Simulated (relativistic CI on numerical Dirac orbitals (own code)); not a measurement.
## U⁵⁵⁺: q coefficients

Computed by Dirac-Coulomb-Breit CI, orbitals from a KLI potential per configuration, derivatives by finite differences, unscaled Slater integrals, QED left out (own radial code, finite nucleus).

CI space (outside the closed core [Ar] 3d10): 4s2 4p6 4d, 4s2 4p6 4f, 4s2 4p5 4d2, 4s2 4p5 4d 4f, 4s 4p6 4d2, 4s 4p6 4d 4f. Double excitations out of closed p, d and f shells are left out; levels of such configurations are missing from the list, as are those of other unlisted configurations, and high levels can miss mixing partners.

With x = (α/α₀)² − 1 an excitation energy changes as ω = ω₀ + qx; K = 2q/ω₀ is the relative enhancement. Terms are leading LS components, so labels can repeat.

Lowest level 4s2 4p6 4d 2D_3/2.

| Level | ω₀ (cm⁻¹) | q (cm⁻¹) |
| --- | --- | --- |
| 4s2 4p6 4d 2D_5/2 | 488850 | 505500 |
| 4s2 4p5 4d2 4D°_3/2 | 1778942 | 124100 |
| 4s2 4p5 4d2 4D°_1/2 | 1796060 | 144600 |
| 4s2 4p5 4d2 4F°_5/2 | 1820203 | 129700 |
| 4s2 4p5 4d2 2G°_7/2 | 1833467 | 121800 |
| 4s2 4p5 4d2 2P°_3/2 | 1930196 | 137100 |
| 4s2 4p5 4d2 4D°_5/2 | 2233876 | 624800 |
| 4s2 4p5 4d2 4G°_9/2 | 2266969 | 624900 |
| 4s2 4p5 4d2 4F°_7/2 | 2276829 | 630600 |
| 4s2 4p5 4d2 4D°_3/2 | 2300886 | 633900 |
| 4s2 4p5 4d2 4P°_5/2 | 2305521 | 631100 |
| 4s2 4p5 4d2 2H°_11/2 | 2317585 | 626400 |
| 4s2 4p5 4d2 2G°_7/2 | 2325127 | 624800 |
| 4s2 4p5 4d2 2S°_1/2 | 2350286 | 628600 |
| 4s2 4p5 4d2 2F°_7/2 | 2378670 | 630000 |
| 4s2 4p5 4d2 4D°_5/2 | 2383063 | 627400 |
| 4s2 4p5 4d2 4S°_3/2 | 2398874 | 632100 |
| 4s2 4p5 4d2 2G°_9/2 | 2407848 | 628400 |
| 4s2 4p5 4d2 2F°_5/2 | 2452501 | 591500 |
| 4s2 4p5 4d2 2D°_3/2 | 2544122 | 669500 |
| 4s2 4p5 4d2 2P°_1/2 | 2614303 | 641400 |
| 4s2 4p6 4f 2F°_7/2 | 2727927 | 878600 |
| 4s2 4p5 4d2 4G°_11/2 | 2753264 | 1.124e+06 |

At this charge energies of transitions that change n are usually good to better than 1 %, and those within a shell (Δn = 0) to a few per cent.

Q: Which transition from the lowest level has the largest |K|?

A: 4s2 4p6 4d 2D_5/2 at 488850 cm⁻¹, K = 2.07.
